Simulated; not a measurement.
Geometry optimisation, RHF/6-31G*.

input.yaml

```yaml
crystal:
  periodic: [false, false, false]
  atoms:
    - { symbol: C, position_ang: [0.3718, -2.3754, -0.7624] }
    - { symbol: C, position_ang: [-0.1542, -1.2158, -0.3113] }
    - { symbol: C, position_ang: [-0.6531, -0.0868, 0.1341] }
    - { symbol: S, position_ang: [-1.9639, -0.1082, 1.1344] }
    - { symbol: O, position_ang: [-0.318, 1.0253, -0.6111] }
    - { symbol: Si, position_ang: [0.6991, 2.1758, 0.0838] }
    - { symbol: H, position_ang: [0.0282, -2.7042, -1.7349] }
    - { symbol: H, position_ang: [1.0991, -2.8775, -0.2213] }
    - { symbol: H, position_ang: [-2.2861, 1.199, 1.20387] }
    - { symbol: H, position_ang: [1.9934, 1.5266, 0.4777] }
    - { symbol: H, position_ang: [0.0762, 2.7591, 1.319] }
    - { symbol: H, position_ang: [0.9873, 3.2486, -0.8802] }
basis:
  gaussian: { orbitals: "6-31G*" }
hamiltonian:
  xc: hf
relax:
  f_tol: 0.015
  max_steps: 40
```

Launched with:

```bash
$ dft run input.yaml --threads 2 --pin off --max-ram 3072MiB --backend cpu --events-out ev --progress --plain --runs-dir out
```

Question: Where does it end, and by what steps?

Answer: It did not converge within its limit. After 39 steps the energy has fallen by 0.931 eV; H11 moved furthest, 1.26 Å.

```json
{"step": "0", "energy less start (eV)": "0.0000", "largest force component (eV/Å)": "4.847", "accepted": "yes"}
{"step": "2", "energy less start (eV)": "-0.5536", "largest force component (eV/Å)": "1.956", "accepted": "no"}
{"step": "4", "energy less start (eV)": "-0.8266", "largest force component (eV/Å)": "0.469", "accepted": "yes"}
{"step": "6", "energy less start (eV)": "-0.8875", "largest force component (eV/Å)": "0.490", "accepted": "yes"}
{"step": "8", "energy less start (eV)": "-0.9170", "largest force component (eV/Å)": "0.222", "accepted": "yes"}
{"step": "10", "energy less start (eV)": "-0.9186", "largest force component (eV/Å)": "0.094", "accepted": "no"}
{"step": "12", "energy less start (eV)": "-0.9211", "largest force component (eV/Å)": "0.044", "accepted": "yes"}
{"step": "14", "energy less start (eV)": "-0.9221", "largest force component (eV/Å)": "0.051", "accepted": "yes"}
{"step": "16", "energy less start (eV)": "-0.9225", "largest force component (eV/Å)": "0.040", "accepted": "yes"}
{"step": "18", "energy less start (eV)": "-0.9240", "largest force component (eV/Å)": "0.072", "accepted": "yes"}
{"step": "20", "energy less start (eV)": "-0.9260", "largest force component (eV/Å)": "0.103", "accepted": "yes"}
{"step": "22", "energy less start (eV)": "-0.9270", "largest force component (eV/Å)": "0.053", "accepted": "yes"}
{"step": "24", "energy less start (eV)": "-0.9282", "largest force component (eV/Å)": "0.089", "accepted": "yes"}
{"step": "26", "energy less start (eV)": "-0.9288", "largest force component (eV/Å)": "0.032", "accepted": "yes"}
{"step": "28", "energy less start (eV)": "-0.9294", "largest force component (eV/Å)": "0.049", "accepted": "yes"}
{"step": "30", "energy less start (eV)": "-0.9297", "largest force component (eV/Å)": "0.026", "accepted": "yes"}
{"step": "32", "energy less start (eV)": "-0.9300", "largest force component (eV/Å)": "0.022", "accepted": "yes"}
{"step": "34", "energy less start (eV)": "-0.9303", "largest force component (eV/Å)": "0.032", "accepted": "yes"}
{"step": "36", "energy less start (eV)": "-0.9304", "largest force component (eV/Å)": "0.029", "accepted": "yes"}
{"step": "38", "energy less start (eV)": "-0.9306", "largest force component (eV/Å)": "0.032", "accepted": "yes"}
{"step": "39", "energy less start (eV)": "-0.9307", "largest force component (eV/Å)": "0.027", "accepted": "yes"}
```

```xyz
12
Properties=species:S:1:pos:R:3
C 0.436 -2.136 -0.546
C -0.198 -1.051 -0.232
C -0.838 0.031 0.090
S -2.244 -0.021 1.179
O -0.492 1.271 -0.342
Si 0.913 2.060 0.070
H 0.198 -2.683 -1.442
H 1.216 -2.533 0.081
H -3.038 0.730 0.426
H 2.078 1.425 -0.569
H 1.091 2.037 1.532
H 0.758 3.436 -0.416
```

Run time: 83 s on 2 threads of Arm Neoverse V1, on a shared host, peak memory 0.24 GiB.
